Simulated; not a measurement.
Reactions of H₅InO₃Si, SMILES `[OH][In]([OH])[O][SiH3]`.

Computed with an electronic-structure code on PBE0-D4/def2-TZVP structures; ΔE is electronic, products minus reactants. CBS: MP2 limit from def2 TZ/QZ plus the TZ coupled-cluster correction, frozen cores. This one scheme is used for every species, atoms too. Functionals use def2-TZVPP. No spin–orbit coupling; open shells (•) take unrestricted orbitals. Spin–orbit coupling would lower the free atoms: a little for O, Si; strongly for In. Elements past krypton have def2 core potentials. For In outer-core shells are correlated without core-valence functions, so the limit isn't a true one: a few kJ/mol of doubt a bond, and 10 to 20 or more in all where bonds break to atoms. One conformer a species, not always the lowest.

```tsv
reaction	CCSD(T)/CBS(def2) (kJ/mol)
`[OH][In]([OH])[O][SiH3]` → 5 H• + In• + 3 O• + Si•	?
`[OH][In]([OH])[O][SiH3]` + H₂ → `[OH][InH][OH]` + `O[SiH3]`	16
`[OH][In]([OH])[O][SiH3]` + `C#CN` → `C#CN[SiH3]` + `[OH][In]([OH])[OH]`	51
`[OH][In]([OH])[O][SiH3]` + `N[SiH2][SiH2]Cl` → `[SiH3]N[SiH2][SiH2]Cl` + `[OH][In]([OH])[OH]`	47
`[OH][In]([OH])[O][SiH3]` + H–F → `[OH][In]([OH])[F]` + `O[SiH3]`	-5
`[OH][In]([OH])[O][SiH3]` + `SC1CO1` → `[SiH3]SC1CO1` + `[OH][In]([OH])[OH]`	?
`[OH][In]([OH])[O][SiH3]` + `COCC=N` → `C[O][In]([OH])[O][SiH3]` + `N=CCO`	3
`[OH][In]([OH])[O][SiH3]` + `CC(N)S` → `CC(S)N[SiH3]` + `[OH][In]([OH])[OH]`	?
`[OH][In]([OH])[O][SiH3]` + `COC(C)(F)Cl` → `[OH][In]([Cl])[O][SiH3]` + `COC(C)(O)F`	-115
`[OH][In]([OH])[O][SiH3]` + CH₃OH → `C[O][In]([OH])[OH]` + `O[SiH3]`	24
```

**Question.** Fill in the missing values. (Best estimate.)

**Answer.** The calculation gave: `[OH][In]([OH])[O][SiH3]` → 5 H• + In• + 3 O• + Si•: +3317.3 kJ/mol; `[OH][In]([OH])[O][SiH3]` + `SC1CO1` → `[SiH3]SC1CO1` + `[OH][In]([OH])[OH]`: +42.5 kJ/mol; `[OH][In]([OH])[O][SiH3]` + `CC(N)S` → `CC(S)N[SiH3]` + `[OH][In]([OH])[OH]`: +46.6 kJ/mol.

Largest T1 diagnostic: 0.017, for `[OH][In]([OH])[F]`.

Wall-clock times of runs on species here (2 to 14 atoms): PBE0-D4/def2-TZVPP single point (23 runs), 0.05 to 17 s each on 2 to 4 threads, plus one NVIDIA H100 GPU for one of the runs; PBE0-D4/def2-TZVP vibrational analysis (17 runs), 0.15 s to 8.4 min each on 2 to 4 threads. They ran on various AMD EPYC, Arm Neoverse and Intel Xeon processors (where recorded). Some hosts and some GPUs were shared with other jobs. The program was a development build.
